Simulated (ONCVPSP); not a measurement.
**Sn (Z = 50): ONCV pseudisation with Wu-Cohen, scalar-relativistic reference atom.**

ONCVPSP 4.0.1 input, shortened (lines: element, Z, core and valence counts, functional; n l f; lmax; l rc ep ncon nbas qcut; lloc lpopt rc5 dvloc0; l nproj debl; icmod fcfact rcfact), Wu-Cohen, scalar-relativistic:

```
  Sn 50.00    9    2  -118130      upf
    1    0    2.00
    2    0    2.00
    2    1    6.00
    3    0    2.00
    3    1    6.00
    3    2   10.00
    4    0    2.00
    4    1    6.00
    4    2   10.00
    5    0    2.00
    5    1    2.00
    2
    0    2.00    0.00    4    7    2.70
    1    2.50    0.00    4    8    3.40
    2    2.25    0.11    5    9    5.00
    4    5    1.65    2.00
    0    2    2.50
    1    3    0.80
    2    2    2.40
    4    0.60    0.00
```

All-electron outer shells of the reference configuration (Wu-Cohen, scalar-relativistic, ld1.x):

```csv
shell,level (eV),outermost node (bohr),outermost maximum (bohr)
4p,-89.58,0.41,0.79
4d,-25.77,0.39,0.88
5s,-10.61,0.98,2.01
5p,-3.70,1.09,2.55
```

Is a potential produced?

No. ONCVPSP 4.0.1 stopped with "ERROR pspot: first pseudo wave function has node, program will stop": the optimised pseudo-wave of the first projector has a node, so the radial equation cannot be inverted for a potential. It happened in the d channel.

Run time: the ONCVPSP run behind this lasted 1.5 s of wall time on one thread (processor not recorded).
